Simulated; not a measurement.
Gas-phase electronic energies from the program, PBE0-D4/def2-TZVP geometries. CCSD(T)/CBS adds triple-zeta CCSD(T) − MP2 to the extrapolated MP2 energy (def2 sets, frozen cores). Functionals use def2-TZVPP. B3LYP here is the variant with VWN-RPA as its local correlation; programs differ in this. For Ge, Se outer-core shells are correlated without core-valence functions, which leaves a few kJ/mol of doubt a bond. Scalar relativity is left out up to krypton. Each species was taken in one conformer, which may not be the lowest.

Reaction (substitution at a C–C bond): `C[CH]1[AlH][AlH]1` + `[CH3][GeH]([OH])[SeH]` → `C[O][GeH]([CH3])[SeH]` + `[CH2]1[AlH][AlH]1`

| level | ΔE (kJ/mol) | difference from CCSD(T)/CBS |
| --- | --- | --- |
| r2SCAN-D4 | 45.2 | -0.1 |
| B3LYP-D4 | 40.3 | -5.0 |
| ωB97M-V | 43.0 | -2.3 |
| B2PLYP | 44.2 | -1.1 |
| PBE | 49.3 | 4.0 |
| PBE0 | 49.0 | 3.7 |
| B3LYP | 42.9 | -2.4 |
| HF/def2-TZVPP | 35.3 | -10.0 |
| MP2/def2-TZVPP | 48.8 | 3.5 |
| CCSD(T)/def2-TZVPP | 43.0 | -2.3 |
| CCSD(T)/CBS | 45.3 | 0 |

Largest T1 diagnostic among the species: 0.014.

In def2-TZVPP, CCSD(T) changes the Hartree–Fock value by +7.6 kJ/mol (the triples alone add +1.1 kJ/mol) and MP2 changes it by +13.5 kJ/mol.

CCSD(T)/CBS has its own doubt, a few kJ/mol and more with outer-core shells, so smaller differences from it don't rank the levels.

Wall-clock times of runs on species here (7 to 13 atoms): PBE0-D4/def2-TZVPP single point (4 runs), 2.4 to 15 s each on 2 to 4 threads, plus one NVIDIA H100 GPU for one of the runs; PBE0-D4/def2-TZVP vibrational analysis (2 runs), 61 s to 2.8 min each on 2 threads. They ran on various AMD EPYC, Arm Neoverse and Intel Xeon processors. The hosts and some GPUs were shared, and the program was a development build.
